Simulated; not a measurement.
`[SnH3][CH2][SnH3]` + `CC(=O)O` → `CC(=O)[O][SnH3]` + `[CH3][SnH3]` at 400 K and 1 bar (ligand exchange at the Sn–C bond).

Isolated molecules relaxed with PBE0-D4/def2-TZVP; ΔE leaves out vibrations. CCSD(T)/CBS is the MP2 limit (def2-TZVPP, def2-QZVPP) plus CCSD(T) − MP2 in def2-TZVPP, frozen cores. Elements past krypton have def2 core potentials. For Sn outer-core shells are correlated without core-valence functions, which leaves a few kJ/mol of doubt a bond. One conformer a species, not always the lowest. Close contacts that the SMILES don't draw, and that count in the energies: Sn···O 2.65 Å in `CC(=O)[O][SnH3]`.

```tsv
species	CCSD(T)/CBS energy (Eh)	H − E (kJ/mol)	S (J/(mol·K))
`[SnH3][CH2][SnH3]`	-470.86997	210.5	420.1
`CC(=O)O`	-228.87529	185.0	309.7
`CC(=O)[O][SnH3]`	-444.10417	223.5	399.8
`[CH3][SnH3]`	-255.66383	170.6	309.1
```

H − E and S are ideal-gas, rigid-rotor, harmonic terms from PBE0-D4/def2-TZVP, for one conformer and one mirror image of each species. 1 Eh = 2625.50 kJ/mol, R = 8.31446 J/(mol·K).

Task: By hand: ΔE, ΔH, ΔS and ΔG.

Result: ΔE = (-444.10417) + (-255.66383) − (-470.86997) − (-228.87529) = -0.02274 Eh = -59.7 kJ/mol. Δ(H − E) = 223.5 + 170.6 − 210.5 − 185.0 = -1.4, so ΔH = -61.1 kJ/mol. ΔS = 399.8 + 309.1 − 420.1 − 309.7 = -20.9 J/(mol·K). ΔG = -61.1 − 400 × (-20.9)/1000 = -52.7 kJ/mol.

Task: By hand: the equilibrium constant, and the temperature at which ΔG would vanish if ΔH and ΔS stayed fixed.

Result: log₁₀ K = −ΔG/(RT ln 10) = 6.9. ΔG = 0 at ΔH/ΔS = 2923 K, far beyond where these terms or the molecules hold.

ΔH outweighs TΔS. A doubt of 5 kJ/mol in ΔE shifts log₁₀ K by 0.7 here. Other conformers and mirror images would add mixing entropy, several J/(mol·K) or more a flexible species. Modes under 60 cm⁻¹, often nearly free rotors, make the harmonic entropy too high. These are equilibria of isolated gas molecules and say nothing of rates. Largest T1 diagnostic: 0.016 (customary marks: 0.02 for closed shells, 0.045 for open ones).

Wall-clock times of runs on species here (8 to 11 atoms): PBE0-D4/def2-TZVPP single point (4 runs), 0.95 to 9.5 s each; MP2/def2-QZVPP single point (4 runs), 4.7 to 55 s each; PBE0-D4/def2-TZVP relaxation (4 runs), 4.8 to 70 s each; PBE0-D4/def2-TZVP vibrational analysis (4 runs), 30 s to 6.9 min each; CCSD(T)/def2-TZVPP single point (4 runs), 12 s to 6.6 min each. They ran on 2 to 4 threads of Arm Neoverse V2 or Intel Xeon Platinum 8488C (where recorded). Some hosts were shared with other jobs. The program was a development build.
